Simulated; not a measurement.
The geometry has D3d symmetry (within 0.05 Å) and had no frequency check at the DFT level, so a distortion to lower symmetry isn't ruled out.

**Ge14H20 nanodot (charge 0, multiplicity 1)**

Method: PBE0-D3(BJ)/def2-SVP // PBE-D3(BJ)/def2-SVP run with an electronic-structure code.

- HOMO: -7.04 eV
- dipole moment: 0.00 D
- LUMO: -0.83 eV
- HOMO–LUMO gap: 6.22 eV
- vertical ionisation energy (Delta-SCF): 8.16 eV
- total energy: -29083.1528 Ha

```xyz
34

Ge    -2.1233     0.6996     0.6995
Ge    -0.7008    -0.7010     2.1225
Ge    -0.6999     2.1233    -0.6995
Ge     0.6999    -2.1233     0.6995
Ge     0.7008     0.7010    -2.1225
Ge     2.1233    -0.6996    -0.6995
Ge    -3.5402    -0.7129    -0.7147
Ge    -2.1260    -2.1263    -2.1286
Ge    -0.7128    -3.5403    -0.7144
Ge    -0.7119    -0.7113    -3.5411
Ge     0.7119     0.7113     3.5411
Ge     0.7128     3.5403     0.7144
Ge     2.1260     2.1263     2.1286
Ge     3.5402     0.7129     0.7147
H     -3.0103     1.6083     1.6087
H     -1.6103    -1.6102     3.0086
H     -1.6088     3.0103    -1.6083
H      1.6088    -3.0103     1.6083
H      1.6103     1.6102    -3.0086
H      3.0103    -1.6083    -1.6087
H     -4.4558     0.1778    -1.6057
H     -4.4567    -1.6041     0.1747
H     -3.0269    -3.0273    -3.0307
H      0.1776    -4.4565    -1.6050
H     -1.6044    -4.4560     0.1755
H      0.1785    -1.6014    -4.4577
H     -1.6030     0.1796    -4.4563
H     -0.1785     1.6014     4.4577
H      1.6030    -0.1796     4.4563
H     -0.1776     4.4565     1.6050
H      1.6044     4.4560    -0.1755
H      3.0269     3.0273     3.0307
H      4.4558    -0.1778     1.6057
H      4.4567     1.6041    -0.1747
```
Charge 0, spin multiplicity 1.
